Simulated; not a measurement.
All-electron atom: Sm+ in [Xe] 4f6 6s1. Calculated with a radial shooting solver on a logarithmic mesh with Libxc functionals: scalar-relativistic Kohn-Sham, OLYP, spin-polarised, spherical densities, point nucleus; open shells are filled with parallel spins first (spin-orbit coupling, left out, can overturn this in heavy ions).

Normalised radial functions P(r) = r R(r), r in bohr:

```
   r/bohr * 5p down (the largest magnitude, 0.892, reaches the edge; | marks zero)
 0.004354                             *
 0.005949                             |*
 0.008062                             |*
  0.01093                             |*
  0.01481                             | *
  0.02023                             |  *
  0.02742                             |    *
  0.03716                             |     *
  0.05036                             |     *
   0.0688                             |    *
  0.09324                             |*
   0.1264                        *    |
   0.1713                    *        |
    0.234                       *     |
   0.3171                             |  *
   0.4297                             |            *
   0.5824                             |          *
   0.7957                        *    |
    1.078        *                    |
    1.461  *                          |
    1.981        *                    |
    2.706                  *          |
    3.667                         *   |
     4.97                            *|
    6.736                             *
    9.202                             *
    12.47                             *
```

5p down: eigenvalue -27.844 eV, 3 radial nodes at r = 0.0984, 0.290, 0.736 bohr, <r> = 1.68 bohr, 90 % of the charge inside 2.47 bohr.

Cost: the calculation behind this took 0.38 s (wall time) on one thread (processor not recorded).
